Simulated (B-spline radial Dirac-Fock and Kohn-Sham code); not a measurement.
## X-ray lines that fill the K vacancy in Am

System: the Am atom in the configuration [Rn] 5f9 (not the ground configuration).

Level of theory: one-electron (LDA, Dirac) transition rates at Dirac-Fock energies; a B-spline atomic structure program.

```
        line  multipole  energy (eV)  width (meV)  share (%)
        K-L1         M1     101157.3          151      0.146
  Kα2 (K-L2)         E1     102019.8        31100       30.1
  Kα1 (K-L3)         E1     106460.6        49000       47.5
        K-M1         M1     118830.9         48.7     0.0471
  Kβ3 (K-M2)         E1     119221.5         5610       5.43
  Kβ1 (K-M3)         E1     120262.1        11100       10.8
Kβ5'' (K-M4)         E2     120871.7          213      0.207
 Kβ5' (K-M5)         E2     121076.4          239      0.231
Kβ2'' (K-N2)         E1     123521.6         1420       1.37
 Kβ2' (K-N3)         E1     123799.6         2930       2.84
        K-N4         E2     124082.8         64.3     0.0622
        K-N5         E2     124133.4         72.3     0.0700
        K-O2         E1     124670.7          352      0.341
        K-O3         E1     124737.8          724      0.701
        K-O5         E2     124856.5         15.4     0.0150
        K-P2         E1     124935.4         56.0     0.0542
        K-P3         E1     124945.4         98.8     0.0957
```

The listed lines hold 100.0 % of the radiative rate. The radiative width is 103 eV in the length form and 106 eV in the velocity form; the two differ because the transition energies are not eigenvalue differences of the potential that gave the orbitals. Kα2/Kα1 is 0.634 and Kβ/Kα is 0.287.

Values without a named source are computed, but for edge energies of neutral atoms, which are taken from tables.
